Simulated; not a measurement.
The numbers below are computed, except where a source is named.
All-electron atom: the einsteinium ion Es+ in [Rn] 5f10 7s2 (not the ground configuration). Level of theory: Dirac Kohn-Sham, PBE, spin-unpolarised, spherical densities, point nucleus; open shells are shared between the two j in proportion to 2j + 1 (a radial shooting solver on a logarithmic mesh with Libxc functionals).

Normalised radial functions P(r) = r R(r) (large component), r in bohr:

r           5f5/2
0.001122   0.0000
0.001533   0.0000
0.002112   0.0000
0.002885   0.0000
0.003973   0.0000
0.005428   0.0000
0.007474   0.0001
0.01021    0.0003
0.01406    0.0008
0.01921    0.0024
0.02646    0.0069
0.03614    0.0185
0.04977    0.0471
0.068      0.1073
0.09364    0.2206
0.1279     0.3788
0.1762     0.5238
0.2407     0.5083
0.3315     0.1957
0.4528    -0.3502
0.6236    -0.8672
0.8519    -1.0378
1.173     -0.8622
1.603     -0.5535
2.207     -0.2769
3.015     -0.1111
4.153     -0.0320
5.673     -0.0062
7.813     -0.0006
10.67     0.0000

5f5/2: eigenvalue -17.805 eV, 1 radial node at r = 0.374 bohr, <r> = 1.09 bohr, 90 % of the charge inside 1.73 bohr.

Time and hardware: the run behind this needed 0.31 s (wall time) on one thread (processor not recorded).
